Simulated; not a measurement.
Neutral copernicium, configuration [Hg] 5f14 6p5 6d10 7s2 7d1 (a chosen configuration; the ground configuration is not known).

Calculated with a radial shooting solver on a logarithmic mesh with Libxc functionals: Dirac Kohn-Sham, OLYP, spin-unpolarised, spherical densities, point nucleus; open shells fill j = l - 1/2 first.

Energy parts (hartree):
| part | energy |
|---|---|
| total | -47535.8833 |
| kinetic | 69647.5830 |
| electron-nucleus | -133355.6796 |
| Hartree | 16892.1673 |
| exchange-correlation | -719.9539 |

Orbitals (lengths in bohr, moments of r in powers of bohr; r(90%) holds 90 % of the orbital's charge):
orbital,occ.,eigenvalue (hartree),r(90%)
1s1/2,2,-7090.954,0.0186
2s1/2,2,-1441.841,0.0647
2p1/2,2,-1395.738,0.0548
2p3/2,4,-995.0041,0.0728
3s1/2,2,-386.0299,0.158
3p1/2,2,-365.8053,0.151
3p3/2,4,-268.8511,0.184
3d3/2,4,-240.8295,0.163
3d5/2,6,-224.3735,0.171
4s1/2,2,-110.2793,0.327
4p1/2,2,-100.8275,0.326
4p3/2,4,-73.20484,0.387
4d3/2,4,-59.58487,0.383
4d5/2,6,-55.15493,0.399
4f5/2,6,-37.26518,0.381
4f7/2,8,-35.96154,0.388
5s1/2,2,-28.72922,0.636
5p1/2,2,-24.60014,0.653
5p3/2,4,-16.68990,0.774
5d3/2,4,-10.98682,0.832
5d5/2,6,-9.87520,0.869
6s1/2,2,-5.38837,1.30
6p1/2,2,-3.92310,1.40
5f5/2,6,-3.15420,1.05
5f7/2,8,-2.92036,1.08
6p3/2,3,-2.27020,1.74
6d3/2,4,-0.67363,2.36
7s1/2,2,-0.57784,3.30
6d5/2,6,-0.54267,2.56
7d3/2,1,-0.02202,15.5

The highest occupied level is 7d3/2 at -0.599 eV. The density falls to 0.001 e/bohr^3 at r = 4.09 bohr.

Empty levels of this run are not shown, since the potential may be unsettled where no density lies.

Cost: the run behind this took 0.61 s of wall time on one thread (processor not recorded).
